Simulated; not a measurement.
```yaml
crystal:
  periodic: [false, false, false]
  atoms:
    - {symbol: C, position_ang: [-0.678839, -1.836027, 1.925217]}
    - {symbol: O, position_ang: [-0.338318, -0.908894, 0.953807]}
    - {symbol: Zr, position_ang: [0.139988, 0.380118, -0.398400]}
    - {symbol: N, position_ang: [1.095427, -0.507660, -1.978735]}
    - {symbol: N, position_ang: [1.396132, 1.818139, 0.344913]}
    - {symbol: N, position_ang: [-1.512703, 1.336446, -1.141649]}
    - {symbol: H, position_ang: [-0.110195, -2.764216, 1.795013]}
    - {symbol: H, position_ang: [-1.746124, -2.081081, 1.873390]}
    - {symbol: H, position_ang: [-0.467906, -1.445893, 2.927784]}
    - {symbol: H, position_ang: [1.946489, -0.167821, -2.404335]}
    - {symbol: H, position_ang: [0.877000, -1.411218, -2.376185]}
    - {symbol: H, position_ang: [2.142455, 1.671209, 1.010879]}
    - {symbol: H, position_ang: [1.284663, 2.812317, 0.203044]}
    - {symbol: H, position_ang: [-1.703394, 1.482132, -2.123162]}
    - {symbol: H, position_ang: [-2.324673, 1.622460, -0.611570]}
basis:
  gaussian: {orbitals: STO-3G, point_charges: [{charge: 1.00, position_ang: [6.101, -0.024, -0.080]}]}
hamiltonian: {xc: {name: HF}}
correlation: {method: mp2, frozen_orbitals: {C: 0}}
accuracy: high
output: {forces: true}
```

```sh
$ dft run in.yaml --threads 4 --pin off --events-out ev --progress --plain --max-ram 11315MiB
```

How does the program answer? (An estimate is asked.)

Computed: The program refused the input.
```
Functional definition: HF
Error: "frozen_orbitals" has no count for O
```
